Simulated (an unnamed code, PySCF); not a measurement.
Reaction 3 R1 → 4 P1, each structure at its B3LYP-D3(BJ)/def2-TZVP stationary point, reached from a drawn start (curvature not checked).
P1, C3H6 (SMILES C1CC1) (charge 0, multiplicity 1):
```tsv
atom	x (Å)	y (Å)	z (Å)
C	0.8517	0.1562	0.0600
C	-0.2823	-0.7974	-0.1945
C	-0.5693	0.6412	0.1346
H	1.4036	0.0547	0.9846
H	1.4521	0.4690	-0.7836
H	-0.4491	-1.1296	-1.2102
H	-0.4976	-1.5439	0.5579
H	-0.9787	0.8678	1.1098
H	-0.9302	1.2821	-0.6584
```
R1, C4H8 (SMILES C1CCC1) (charge 0, multiplicity 1, Z-matrix in Å and degrees):
```
C
H 1 1.0898
H 1 1.0910 2 108.59
C 1 1.5493 2 117.81 3 -127.92
H 4 1.0898 1 117.81 2 99.72
H 4 1.0910 5 108.59 1 127.92
C 1 1.5493 2 117.81 3 127.92
H 7 1.0898 1 117.81 2 -99.72
H 7 1.0910 8 108.59 1 -127.92
C 7 1.5493 8 117.81 9 -127.92
H 10 1.0898 7 117.81 8 99.72
H 10 1.0910 11 108.59 4 -127.92
```

P less R. No zero-point or thermal terms.

Frozen-core correlation throughout.

Codes used: unnamed code (Gaussian orbitals); PySCF for the D3/D4 terms. Each number belongs to the level named beside it.

Problem. Estimate the reaction energy that CAM-B3LYP-D4/def2-TZVPP returns for this input.

Solution. 32.9 kcal/mol

Problem. Give the reaction energy at the level SCS-MP2/cc-pVQZ.

Solution. 35.0 kcal/mol

Problem. What reaction energy does CCSD(T)/cc-pVTZ give?

Solution. 37.2 kcal/mol

The unnamed code is a program for electronic structure.
